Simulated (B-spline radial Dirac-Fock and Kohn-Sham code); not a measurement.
**How the binding energies of Fr³⁰⁺ add up**

System: the Fr³⁰⁺ ion, [Kr] 4d10 4f11; nuclear rms radius 5.6951 fm (A = 223).

These are calculated numbers from a radial finite-basis atomic code; the model is multi-electron Dirac-Fock with separately optimised hole states, Breit and Lamb-shift corrections added in first order. Correlation energy is missing from these numbers. Energies are counted from the vacuum level.

All terms are in eV, carry their sign (relaxation lowers the binding energy) and add up to the binding energy; ⟨r⟩ is the mean radius of the orbital in the initial state.

```
  subshell  −ε (Koopmans)  relaxation    Breit      QED  binding energy  ⟨r⟩ (bohr)
    K (1s)       102786.8      -81.72  -395.05  -210.20        102099.8       0.015
   L1 (2s)        19725.6      -42.69   -47.96   -33.61         19601.4       0.061
L2 (2p1/2)        18993.3      -47.93   -79.17    -1.83         18864.3       0.050
L3 (2p3/2)        16078.3      -43.02   -44.25    -4.15         15986.9       0.060
   M1 (3s)         5629.7      -18.37    -9.63    -7.96          5593.7       0.159
M2 (3p1/2)         5299.7      -19.67   -16.08    -0.69          5263.3       0.150
M3 (3p3/2)         4627.9      -17.24    -8.51    -1.13          4601.0       0.167
M4 (3d3/2)         4101.4      -20.32    -7.32     0.52          4074.3       0.145
M5 (3d5/2)         3962.4      -19.47    -4.93     0.17          3938.2       0.150
   N1 (4s)         2050.9       -3.95    -2.53    -2.18          2042.2       0.344
N2 (4p1/2)         1903.2       -4.07    -4.11    -0.18          1894.9       0.343
N3 (4p3/2)         1722.7       -3.22    -2.06    -0.30          1717.2       0.373
N4 (4d3/2)         1483.6       -3.46    -1.57     0.12          1478.7       0.369
N5 (4d5/2)         1448.8       -3.19    -0.97     0.03          1444.7       0.378
 N6,7 (4f)         1139.6       -3.70    -0.20     0.08          1135.8       0.366
```

For the deepest level, K (1s), the Breit terms make up -0.387 % of the binding energy, QED -0.206 % and orbital relaxation -0.080 %.

Spin-orbit splittings: 2p 2877.4 eV, 3p 662.3 eV, 3d 136.1 eV, 4p 177.7 eV, 4d 34.04 eV.

Going to the tabulated ground configuration of the next ion removes an electron from N6,7 (4f), computed at 1135.8 eV. NIST lists 1110 ± 50 eV as the ionisation energy of this species (theoretical), -25.76 eV from the computed value, within the stated uncertainty.
